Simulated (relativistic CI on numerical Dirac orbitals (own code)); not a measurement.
# Electric-dipole lines of Fr²²⁺

Computed by Dirac-Coulomb-Breit CI, KLI orbitals optimised for each configuration, model QED, unscaled Slater integrals (own radial code, finite nucleus).

CI space (outside the closed core [Kr] 4d10): 4f¹⁴5s²5p³, 4f¹⁴5s5p⁴, 4f¹⁴5s²5p²5d, 4f¹⁴5s5p³5d, 4f¹⁴5s²5p²5f, 4f¹³5s²5p⁴, 4f¹⁴5s5p³5f, 4f¹⁴5s²5p²5g, 4f¹⁴5p⁴5d, 4f¹⁴5s²5p²6s, 4f¹⁴5s5p²5d², 4f¹⁴5s5p³5g, 4f¹⁴5s²5p5d5f, 4f¹⁴5s²5p²6p, 4f¹³5s²5p³5d, 4f¹⁴5p⁴6s, 4f¹⁴5s5p³6s, 4f¹⁴5s²5p²6d, 4f¹⁴5s5p²5d6s, 4f¹⁴5s²5p5f6s, 4f¹⁴5p⁵, 4f¹³5p⁶, 4f¹⁴5s²5p5d², 4f¹⁴5s²5d³, 4f¹⁴5s5p5d³, 4f¹⁴5s²5d²5f, 4f¹⁴5s5p5d²5f, 4f¹⁴5p³5d², 4f¹⁴5p²5d³, 4f¹⁴5p²5d²5f, 4f¹³5p⁴5d², 4f¹⁴5s²5p5f², 4f¹⁴5s²5d5f², 4f¹⁴5s5p5d5f², 4f¹⁴5s²5f³, 4f¹⁴5s5p5f³, 4f¹⁴5s²5p5d6s, 4f¹⁴5s²5d²6s, 4f¹⁴5s5p5d²6s, 4f¹⁴5s²5d5f6s, 4f¹⁴5s5p5d5f6s, 4f¹⁴5p⁴5f, 4f¹³5p⁵5f, 4f¹⁴5s5p²5d5f, 4f¹⁴5p²5d5f², 4f¹⁴5s²5p6s², 4f¹⁴5s²5d6s², 4f¹⁴5s5p5d6s², 4f¹⁴5s²5f6s², 4f¹⁴5s5p5f6s². Double excitations out of closed p, d and f shells are left out; levels of such configurations are missing from the list, as are those of other unlisted configurations, and high levels can miss mixing partners. These lack a partner that the ground configuration has and come out too high: 4f¹³5s²5p³5d, 4f¹⁴5s²5p²5g, 4f¹⁴5s5p³5g, 4f¹⁴5s²5p²6p, 4f¹⁴5s²5p²6d.

```tsv
λ vac (nm)	Lower	Upper	A (s⁻¹)	log gf	S velocity/length
8.7207	4f¹⁴5s²5p²5d ²D3/2 [5]	4f¹⁴5s²5p5d² ⁴F°3/2 [97]	1.23e+12	0.75	1.00
8.8416	4f¹⁴5s²5p³ ²P°3/2 [1]	4f¹⁴5s²5p²5d ²P1/2 [21]	7.94e+11	0.27	0.98
8.8578	4f¹⁴5s5p⁴ ⁴P5/2 [8]	4f¹⁴5s5p³5d ⁴P°3/2 [124]	6.53e+11	0.49	1.00
8.8624	4f¹⁴5s²5p³ ²P°3/2 [1]	4f¹⁴5s²5p²5d ²D3/2 [20]	1.01e+12	0.68	0.97
8.8645	4f¹⁴5s²5p³ ⁴S°3/2 [2]	4f¹⁴5s²5p²5d ²D5/2 [44]	3.10e+11	0.34	0.98
8.8842	4f¹⁴5s²5p³ ⁴S°3/2 [2]	4f¹⁴5s²5p²5d ²D3/2 [43]	5.94e+11	0.45	0.98
8.8939	4f¹⁴5s5p⁴ ⁴P5/2 [7]	4f¹⁴5s5p³5d ⁴D°7/2 [108]	5.41e+11	0.71	1.00
8.9009	4f¹⁴5s²5p³ ²P°3/2 [1]	4f¹⁴5s²5p²5d ²D5/2 [18]	7.66e+11	0.74	0.97
8.9275	4f¹⁴5s²5p³ ²D°5/2 [3]	4f¹⁴5s²5p²5d ²F7/2 [51]	5.01e+11	0.68	0.98
8.9387	4f¹⁴5s²5p³ ²P°1/2 [4]	4f¹⁴5s²5p²5d ²D3/2 [53]	6.75e+11	0.51	0.98
8.9576	4f¹⁴5s5p⁴ ⁴P5/2 [7]	4f¹⁴5s5p³5d ⁴P°5/2 [105]	7.55e+11	0.74	1.00
8.9956	4f¹⁴5s²5p²5d ²F5/2 [17]	4f¹⁴5s²5p5d² ²F°7/2 [250]	6.09e+11	0.77	0.99
9.0157	4f¹⁴5s5p⁴ ⁴P5/2 [8]	4f¹⁴5s²5p5d² ²F°5/2 [119]	5.02e+11	0.57	0.99
9.0300	4f¹⁴5s²5p³ ²D°5/2 [3]	4f¹⁴5s²5p²5d ²F7/2 [45]	2.56e+11	0.40	0.98
9.0404	4f¹⁴5s²5p²5d ²G9/2 [19]	4f¹⁴5s²5p5d² ⁴G°11/2 [252]	4.63e+11	0.83	0.99
9.0652	4f¹⁴5s²5p³ ²D°5/2 [3]	4f¹⁴5s²5p²5d ²D5/2 [44]	4.29e+11	0.50	0.98
9.0875	4f¹⁴5s5p⁴ ⁴P5/2 [8]	4f¹⁴5s5p³5d ⁴D°7/2 [118]	5.28e+11	0.72	0.99
9.1330	4f¹⁴5s²5p²5d ²F7/2 [23]	4f¹⁴5s²5p5d² ²G°9/2 [273]	5.73e+11	0.86	0.98
9.1331	4f¹⁴5s²5p²5d ²G9/2 [19]	4f¹⁴5s²5p5d² ⁴G°9/2 [248]	5.14e+11	0.81	0.99
9.1448	4f¹⁴5s²5p²5d ²D5/2 [18]	4f¹⁴5s²5p5d² ⁴F°7/2 [245]	6.80e+11	0.83	0.98
9.1924	4f¹⁴5s²5p²5d ²D3/2 [20]	4f¹⁴5s²5p5d² ⁴F°5/2 [244]	7.48e+11	0.75	0.99
9.3654	4f¹⁴5s²5p²5d ²D3/2 [5]	4f¹⁴5s²5p5d² ⁴G°5/2 [83]	5.34e+11	0.62	0.98
10.172	4f¹⁴5s²5p²5d ²F5/2 [12]	4f¹⁴5s²5p²5f ⁴G°7/2 [149]	7.04e+11	0.94	0.98
10.238	4f¹⁴5s²5p²5d ²G7/2 [14]	4f¹⁴5s²5p²5f ²G°9/2 [154]	4.21e+11	0.82	0.98
10.391	4f¹⁴5s²5p²5d ²D5/2 [44]	4f¹⁴5s²5p²5f ⁴F°7/2 [349]	8.09e+11	1.02	0.98
10.473	4f¹⁴5s²5p²5d ²F7/2 [51]	4f¹⁴5s²5p²5f ²G°9/2 [362]	9.35e+11	1.19	0.97
10.618	4f¹⁴5s²5p²5d ²D3/2 [5]	4f¹⁴5s²5p²5f ²F°5/2 [67]	3.82e+11	0.59	0.97
10.816	4f¹⁴5s²5p²5d ²D5/2 [18]	4f¹⁴5s²5p²5f ²G°7/2 [163]	3.61e+11	0.71	0.97
10.829	4f¹⁴5s²5p²5d ⁴F9/2 [48]	4f¹⁴5s²5p²5f ⁴G°11/2 [328]	7.12e+11	1.18	0.98
10.953	4f¹⁴5s²5p²5d ⁴D7/2 [16]	4f¹⁴5s²5p²5f ⁴G°9/2 [146]	3.34e+11	0.78	0.98
11.000	4f¹⁴5s²5p²5d ²F5/2 [25]	4f¹⁴5s²5p²5f ²F°7/2 [184]	4.57e+11	0.82	0.96
11.012	4f¹⁴5s²5p³ ²P°3/2 [6]	4f¹⁴5s5p⁴ ²S1/2 [65]	7.61e+11	0.44	0.97
11.109	4f¹⁴5s²5p³ ²D°5/2 [3]	4f¹⁴5s5p⁴ ²P3/2 [28]	3.18e+11	0.37	0.96
11.181	4f¹⁴5s²5p²5d ²G9/2 [19]	4f¹⁴5s²5p²5f ²H°11/2 [150]	3.17e+11	0.85	0.98
11.280	4f¹⁴5s²5p²5d ²F7/2 [23]	4f¹⁴5s²5p²5f ²G°9/2 [176]	5.68e+11	1.03	0.97
11.506	4f¹⁴5s²5p³ ²P°3/2 [6]	4f¹⁴5s²5p²5d ²D5/2 [63]	6.58e+11	0.89	0.97
11.512	4f¹⁴5s5p⁴ ⁴P5/2 [8]	4f¹⁴5s²5p²5f ²F°7/2 [71]	3.97e+11	0.80	0.98
11.536	4f¹⁴5s²5p³ ²P°3/2 [1]	4f¹⁴5s5p⁴ ²P3/2 [10]	2.18e+11	0.24	0.96
11.602	4f¹⁴5s²5p³ ²D°5/2 [3]	4f¹⁴5s5p⁴ ²D5/2 [27]	3.61e+11	0.64	0.96
11.688	4f¹⁴5s²5p³ ⁴S°3/2 [2]	4f¹⁴5s²5p²5d ²F5/2 [25]	3.94e+11	0.69	0.97
11.780	4f¹⁴5s²5p³ ²P°3/2 [6]	4f¹⁴5s²5p²5d ²D3/2 [60]	4.45e+11	0.57	0.98
11.938	4f¹⁴5s5p⁴ ⁴P5/2 [7]	4f¹⁴5s5p³5d ⁴D°7/2 [62]	1.79e+11	0.49	0.98
11.959	4f¹³5s²5p⁴ ⁴G°11/2 [30]	4f¹³5s²5p³5d ⁴H13/2 [219]	3.00e+11	0.95	0.70
12.072	4f¹⁴5s²5p³ ²D°5/2 [3]	4f¹⁴5s²5p²5d ²F7/2 [23]	2.96e+11	0.71	0.97
12.150	4f¹⁴5s²5p³ ²P°3/2 [1]	4f¹⁴5s5p⁴ ⁴P5/2 [8]	1.89e+11	0.40	0.96
```

Terms are leading LS components. Brackets give the number of a level in order of energy, since labels repeat. The list gives strong lines, with weight on those to low levels, among the lowest 400 of 10163 levels, so that lines to higher ones, which can be the strongest, are missing. Levels whose partners in the same complex of configurations lie outside the list can be far off, and so can their lines. Rates are taken at the computed energies, electric ones in the length gauge. A velocity-to-length ratio far from 1 marks an uncertain rate.

At this charge energies of transitions that change n are usually good to better than 1 %, and those within a shell (Δn = 0) to a few per cent.

LS names give the leading component of a level, which can be under half, so a name can repeat, a term be missing and a line seem to break the LS rules.

Time and hardware: the calculation behind this took 21 s of wall time on one thread of Intel Xeon Platinum 8259CL (Skylake/Cascade Lake). The host was shared with other jobs, which can slow a run.
